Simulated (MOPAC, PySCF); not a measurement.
C10H14I2O4Pt with the pieces (SMILES) CC(=O)C=C(C)[O-], II, neutral singlet in the gas phase. The multiplicity was assumed; other spin states weren't computed. In the def2 sets core potentials replace the inner electrons of I, Pt.

Cartesian coordinates (Å):
```xyz
31

Pt     0.0054    -0.0026    -0.4142
C      3.4339     2.5094    -0.2166
C      2.6163     1.2533    -0.2907
O      1.3591     1.4665    -0.4199
C      3.2419    -0.0030    -0.2105
C      2.6149    -1.2595    -0.2734
C      3.4311    -2.5154    -0.1809
O      1.3576    -1.4732    -0.4001
H      3.1646     3.1717    -1.0531
H      4.5120     2.3087    -0.2296
H      3.1743     3.0442     0.7113
H      4.3266    -0.0027    -0.0953
H      4.5095    -2.3163    -0.1989
H      3.1725    -3.0349     0.7561
H      3.1594    -3.1907    -1.0061
C     -3.4250     2.5123    -0.3083
C     -2.6067     1.2555    -0.3605
O     -1.3463     1.4677    -0.4558
C     -3.2353    -0.0002    -0.2974
C     -2.6079    -1.2573    -0.3436
C     -3.4274    -2.5125    -0.2730
O     -1.3478    -1.4720    -0.4363
H     -3.1338     3.1737    -1.1381
H     -3.1887     3.0477     0.6256
H     -4.5025     2.3124    -0.3487
H     -4.3227     0.0009    -0.2114
H     -3.1972    -3.0303     0.6723
H     -4.5046    -2.3126    -0.3232
H     -3.1319    -3.1896    -1.0885
I     -0.0326     0.0160     2.4937
I     -0.0686     0.0331     5.3150
```
Charge 0, spin multiplicity 1.

All levels are single points at this geometry (r2SCAN-D4/def2-SVP); Pople sets use spherical d functions. Orbital energies aren't observables, and empty levels follow the basis.

PM6 in MOPAC gives dipole (D) = 5.00.

Estimate the dipole (D) from each of these levels: B3LYP-D3(BJ)/def2-SVP in PySCF; PBE-D3(BJ)/def2-SVP in PySCF; TPSSh-D3(BJ)/def2-SVP in PySCF; B3LYP/6-31G* (LANL2DZ on I, Pt) in PySCF; PBE/6-31G* (LANL2DZ on I, Pt) in PySCF; HF/6-31G* (LANL2DZ on I, Pt) in PySCF; PM7 in MOPAC.


```csv
level,dipole (D)
B3LYP-D3(BJ)/def2-SVP in PySCF,4.63
PBE-D3(BJ)/def2-SVP in PySCF,5.10
TPSSh-D3(BJ)/def2-SVP in PySCF,5.07
"B3LYP/6-31G* (LANL2DZ on I, Pt) in PySCF",5.13
"PBE/6-31G* (LANL2DZ on I, Pt) in PySCF",5.70
"HF/6-31G* (LANL2DZ on I, Pt) in PySCF",3.45
PM7 in MOPAC,6.96
```
